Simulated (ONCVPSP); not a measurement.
# Building the ONCV potential for rhenium (Re) (PBE, fully relativistic).

* Element: Re
* Generator: ONCVPSP 4.0.1
* Type: optimised norm-conserving Vanderbilt (ONCV)
* Functional: PBE
* Relativity: fully relativistic
* Frozen core: [Kr] 4d10 4f14 5s2
* Valence charge: 13
* Reference configuration: 5p6 5d5 6s0.5 (charge +1.5)
* Partial waves: 6s: rc 1.85 bohr, ncon 4, nbas 8, qcut 3.2 1/bohr, local; 5p: rc 1.85 bohr, ncon 4, nbas 8, qcut 9 1/bohr, 2 projectors, debl 0.4 Ha; 5d: rc 1.85 bohr, ncon 5, nbas 9, qcut 4.6 1/bohr, 2 projectors, debl 1 Ha
* Local potential: the s channel
* Core correction: Teter function, fcfact 5, rcfact 1.4

Open shells are filled in proportion to 2j + 1.

All-electron outer shells of the reference configuration (PBE, scalar-relativistic, ld1.x):

```csv
shell,level (eV),outermost node (bohr),outermost maximum (bohr)
5p,-59.12,0.56,1.06
4f,-54.37,–,0.41
5d,-17.08,0.62,1.41
6s,-16.30,1.24,2.45
```

Does the generator finish with these settings?

No. ONCVPSP 4.0.1 stopped with "optimize: ERROR ps0norm > uunorm, code will stop": the continuity conditions at rc already need more norm inside rc than the all-electron wave has, so norm conservation cannot be met. It happened in the s channel.

Timing: the ONCVPSP run behind this lasted 0.49 s of wall time on one thread (processor not recorded).
